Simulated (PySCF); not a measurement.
C2H9AlO3, singlet, geometry from GFN2-xTB (such geometries of metal compounds can be far from the true shape). Base run: B3LYP/6-31G (PySCF).

PySCF was given this input:
```python
from pyscf import gto, scf, dft, solvent

mol = gto.Mole()
mol.atom = '''
    Al   -0.306641   -0.901589    0.489075
    H     0.657992   -2.018232    0.134391
    O    -0.128597   -0.274073    2.014140
    H    -0.010817   -0.049616    2.923098
    O    -1.760455   -0.956816   -0.307877
    H    -2.594250   -1.113800   -0.721013
    C     1.681667    0.355182   -1.414970
    O     0.587584    0.526340   -0.557021
    C     0.087263    1.836459   -0.508177
    H     2.529740    0.970947   -1.095750
    H     1.949922   -0.697424   -1.355638
    H     1.415199    0.610030   -2.446573
    H    -0.256563    2.163038   -1.495703
    H     0.847919    2.533125   -0.138669
    H    -0.754640    1.809125    0.182822
'''
mol.basis = '6-31g'
mol.charge = 0
mol.spin = 0
mol.verbose = 4
mol.build()

mf = dft.RKS(mol)
mf.xc = 'b3lyp'
mf.kernel()
```

Each row names what was changed in the base input (with any setting that the change needs).

| change | ΔE vs base (kJ/mol) | dipole (D) | HOMO-LUMO gap (eV) |
|---|---|---|---|
| base | 0.00 | 4.35 | 8.17 |
| model = COSMO; solvent = dimethylsulfoxide | -49.4 | 5.16 | 8.56 |
| model = IEF-PCM; solvent = dimethylsulfoxide; vdw_scale = 1.0 | -89.4 | 5.22 | 8.73 |
| model = IEF-PCM; solvent = dimethylsulfoxide; vdw_scale = 1.4 | -30.2 | 5.02 | 8.45 |
| model = IEF-PCM; solvent = dimethylsulfoxide; lebedev_order = 41 | -49.6 | 5.17 | 8.56 |
| model = IEF-PCM; solvent = dimethylsulfoxide; r_probe = 0.5 | -21.43 | 4.92 | 8.40 |
| model = IEF-PCM; solvent = 2-propanol | -47.0 | 5.13 | 8.55 |
| model = IEF-PCM; solvent = dimethylsulfoxide; lebedev_order = 11 | -47.0 | 5.14 | 8.55 |
| model = IEF-PCM; solvent = water | -50.1 | 5.18 | 8.56 |
| model = ddCOSMO; solvent = dimethylsulfoxide | -35.4 | 5.07 | 8.48 |
| model = SS(V)PE; solvent = dimethylsulfoxide | -48.5 | 5.13 | 8.56 |
| model = IEF-PCM; solvent = dimethylsulfoxide | -49.4 | 5.17 | 8.56 |

The base is the gas phase, so ΔE is the electrostatic part of solvation at a fixed geometry, without cavity and dispersion terms.
